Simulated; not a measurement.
Q: Coulomb parameter of the 5f shell of the nobelium ion No2+ in the model configuration [Rn] 5f13 6d1, as a second difference U = [E(n + 0.25) + E(n - 0.25) - 2 E(n)] / (0.25)^2 with all orbitals relaxed. "Bare": the charge of the atom changes with n. "Screened": the 6d shell takes up the change at fixed total charge, which measures U(5f,5f) + U(6d,6d) - 2 U(5f,6d). All-electron calculation, scalar-relativistic Kohn-Sham, BLYP, spin-unpolarised, spherical densities, finite nucleus; Fermi nuclear charge, rms radius 5.9 fm (estimated from 0.836 A^(1/3) + 0.57 fm). Program: a radial shooting solver on a logarithmic mesh with Libxc functionals. Estimate both.

A: U(bare) = 15.025 eV, U(screened by 6d) = 3.499 eV, against the Slater integral F0(5f,5f) = 24.484 eV with frozen orbitals.

Cost: 5 timed runs behind this took 0.17 to 0.18 s of wall time each (median 0.18 s), on one thread (processor not recorded).
